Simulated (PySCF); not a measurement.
Job file and geometry (Å, from GFN2-xTB) of an NMR shielding run on `BOC[C@@H](Br)CCC`, C$_{5}$H$_{12}$BBrO, GIAO PBE0/pcSseg-1 NMR shielding, non-relativistic, gas phase in PySCF 2.14.0, density-fitted response routines; density fitting, a coarse starting grid and PySCF grid level 2 are the driver's defaults:

```
$ OMP_NUM_THREADS=1 python probes_run.py task.json out

{"job": {"kind": "nmr", "xc": "PBE0", "basis": "pcSseg-1"}, "charge": 0, "multiplicity": 1}
B     -3.897089    -0.290901    -0.077318
O     -2.896209     0.514023    -0.408622
C     -1.656381     0.073560    -0.891611
C     -0.578762     0.250098     0.174855
Br    -0.995679    -0.964602     1.664440
C      0.821425    -0.020792    -0.352371
C      1.913611     0.265537     0.676344
C      3.300733     0.033791     0.091298
H     -4.839559     0.245511     0.361610
H     -3.846997    -1.459424    -0.235444
H     -1.703142    -0.977312    -1.208623
H     -1.396622     0.694227    -1.759332
H     -0.652942     1.252411     0.603443
H      0.893400    -1.061184    -0.679187
H      0.978061     0.615475    -1.228966
H      1.829359     1.300389     1.016659
H      1.775566    -0.383856     1.542916
H      4.063282     0.219045     0.842949
H      3.481655     0.697706    -0.751568
H      3.401142    -0.993021    -0.252383
```

Q: Write the output of this run.

A: 
```
coarse grid: 73256 points
cycle   1  E = -2870.9639661539  dE = -4.635e-01  |g| = 9.026e-01  |ddm| = 3.828e+00
cycle   2  E = -2870.8898980816  dE =  7.407e-02  |g| = 9.513e-01  |ddm| = 1.219e+00
cycle   3  E = -2871.0353538563  dE = -1.455e-01  |g| = 2.793e-01  |ddm| = 9.181e-01
cycle   4  E = -2871.0479835537  dE = -1.263e-02  |g| = 5.475e-02  |ddm| = 1.929e-01
cycle   5  E = -2871.0484898222  dE = -5.063e-04  |g| = 1.521e-02  |ddm| = 5.152e-02
cycle   6  E = -2871.0485437634  dE = -5.394e-05  |g| = 2.846e-03  |ddm| = 1.501e-02
cycle   7  E = -2871.0485448944  dE = -1.131e-06  |g| = 1.186e-03  |ddm| = 3.346e-03
final grid: 156000 points
cycle   8  E = -2871.0486546773  dE =  4.026e-07  |g| = 1.844e-03  |ddm| = 3.422e-03
cycle   9  E = -2871.0486535041  dE =  1.173e-06  |g| = 2.872e-03  |ddm| = 4.544e-03
cycle  10  E = -2871.0486555203  dE = -2.016e-06  |g| = 1.293e-04  |ddm| = 2.718e-03
cycle  11  E = -2871.0486555243  dE = -3.942e-09  |g| = 1.405e-05  |ddm| = 1.195e-04
cycle  12  E = -2871.0486555243  dE = -3.729e-11  |g| = 4.916e-06  |ddm| = 1.676e-05
converged SCF energy = -2871.0486555243

GIAO shielding tensors (ppm)
atom      isotropic    diamagn.    paramagn.     s11        s22        s33       span
  0 B       55.079     193.906    -138.827     20.351     45.270     99.618     79.267
  1 O      114.051     393.461    -279.410    -80.034     77.442    344.747    424.781
  2 C      102.057     246.127    -144.071     78.014     90.456    137.700     59.686
  3 C      114.601     247.676    -133.076     77.742    130.106    135.954     58.211
  4 Br    2228.880    3125.302    -896.422   1701.524   2004.333   2980.784   1279.260
  5 C      145.999     250.623    -104.624    129.874    141.252    166.871     36.997
  6 C      159.973     246.618     -86.644    147.353    160.771    171.797     24.443
  7 C      170.488     244.337     -73.850    159.577    163.680    188.206     28.630
  8 H       26.772      29.305      -2.533     25.528     25.875     28.912      3.384
  9 H       26.451      30.485      -4.034     23.685     25.351     30.316      6.632
 10 H       27.656      31.650      -3.995     23.815     27.414     31.737      7.922
 11 H       26.928      30.027      -3.099     22.114     27.874     30.797      8.683
 12 H       27.600      32.397      -4.797     23.874     25.350     33.575      9.702
 13 H       30.293      33.388      -3.095     26.191     30.856     33.831      7.640
 14 H       30.154      33.493      -3.339     24.656     30.322     35.483     10.827
 15 H       30.413      31.419      -1.006     25.082     30.699     35.458     10.376
 16 H       29.433      31.481      -2.049     22.436     31.342     34.520     12.084
 17 H       30.355      26.294       4.061     25.476     27.496     38.093     12.617
 18 H       30.727      28.243       2.484     26.204     28.788     37.188     10.983
 19 H       30.772      28.434       2.338     26.224     29.287     36.805     10.581
```

Relativistic effects, spin–orbit coupling among them, are left out; they matter for Br and for the light atoms bonded to it.

Size and cost of the density-fitted run: 220 basis functions, 89 s wall time on 1 thread of an Arm Neoverse N1, shared host; peak memory 1.1 GiB.
